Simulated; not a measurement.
**Relative stability**

Two relaxed structures of C2H4NSi (charge +1), closed shell (PBE0-D4/def2-TZVP; forces vanish, vibrations not checked).

A:

```tsv
atom	x (Å)	y (Å)	z (Å)
C1	0.4815	0.4077	-0.0924
Si2	-0.9774	1.3443	-0.1391
C3	0.4908	-0.9402	0.1097
N4	0.4947	-2.0790	0.2808
H5	-2.2828	0.6913	0.0432
H6	-0.8884	2.7935	-0.3628
H7	1.4540	0.8761	-0.2255
H8	0.5169	-3.0699	0.4284
```

B:

```
8
angstrom
C -0.9408 1.4139 -0.1520
Si 0.6131 0.7325 -0.1491
C 0.5030 -1.1123 0.1349
N 0.4166 -2.2391 0.3098
H -1.8278 0.8079 -0.0032
H -1.1071 2.4758 -0.3016
H 2.0073 1.1538 -0.3028
H 0.3357 -3.2325 0.4640
```

Computed with an electronic-structure code (basis: def2-TZVPP); correlated methods freeze the cores. B3LYP uses VWN-RPA correlation.

**Question.** Which structure is lower at CCSD(T), and by how much? (To be estimated.)

**Answer.** Computed: A, by 11.75 kcal/mol (electronic energy, against the other). By their contacts, A is C₂H₄NSi ([NH][C][CH][SiH2]), total charge +1 and B is C₂H₄NSi ([CH2][SiH][C][NH]), total charge +1.

All methods give the same order:

```
   method  E(B) − E(A) (kcal/mol)
   PBE-D4                   15.84
r2SCAN-D4                   16.20
  PBE0-D4                   17.96
 B3LYP-D4                   16.52
  wB97M-V                   16.40
       HF                   20.24
      MP2                   14.53
     CCSD                   13.22
  CCSD(T)                   11.75
```

T1 diagnostic: at most 0.017. The restricted Hartree–Fock reference is unstable towards an unrestricted one at one or more of these structures.

Labels in which every atom is bracketed show which atoms are joined, not bond orders.

For scale, one of the runs: CCSD(T)/def2-TZVPP, 191 basis functions, launched by `dft run in.yaml --threads 2 --pin off --events-out ev --progress --plain --max-ram 4352MiB`. The run took 59 s on 2 CPU threads of an Intel Xeon Platinum 8259CL (shared host), with 2 GiB of host memory at its peak.
